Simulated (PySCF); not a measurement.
C₇H₆F₂.
Numbering: `[F:1]/[CH:2]=[C:3](/[F:4])[C:5]#[C:6][CH:7]1[CH2:8][CH2:9]1`

NICS = −σ at a ghost point: NICS(0) at the centroid of the ring atoms, NICS(1) 1 Å to either side along the normal of their mean plane, zz for the tensor component along that normal. Level: GIAO PBE0/pcSseg-1 (PySCF, non-relativistic, gas phase) on the GFN2-xTB geometry, one conformer.

Ring bond lengths (Å), with Mayer bond orders in brackets: C7–C8 1.510 (0.92), C8–C9 1.491 (0.98), C9–C7 1.510 (0.92).

What do the NICS probes read (ppm)?

| ring | type | NICS(0) | NICS(1), two faces | NICS(1)zz, two faces | rms pucker (Å) | centre to ring atoms, mean (Å) |
| --- | --- | --- | --- | --- | --- | --- |
| C7–C8–C9 | 3-membered carbocycle; formal bonds all single | -43.6 | -8.0 / -8.6 | -21.8 / -23.9 | 0.00 | 0.87 |

What do they say, and how far can they be read as aromaticity?

- C7–C8–C9: mean NICS(1)zz -22.9 ppm, shielded. C7, C8, C9 have four or more neighbours, and the NICS criterion for π rings isn't applied. NICS(0) lies 35 ppm below the mean NICS(1).

At the second NICS(1) probe listed for ring C7–C8–C9, 1 Å off the ring, what do the in-plane components average?

The isotropic value is a third of the trace: (3 × -8.6 − (-23.9))/2 = -0.9 ppm.

Give the inner angles of the rings and the Hirshfeld charges of the ring atoms.

- C7–C8–C9: C7 59.2° (-0.026 e), C8 60.4° (-0.073 e), C9 60.4° (-0.073 e); sum 180.0° against 180° for a flat convex ring.

Timing: the PBE0/pcSseg-1 NMR shielding run behind this (15 atoms in its input) took 56 s (wall time) on one thread of Arm Neoverse N1, with a peak memory of 0.95 GiB. The machine was shared, so the time is rough.
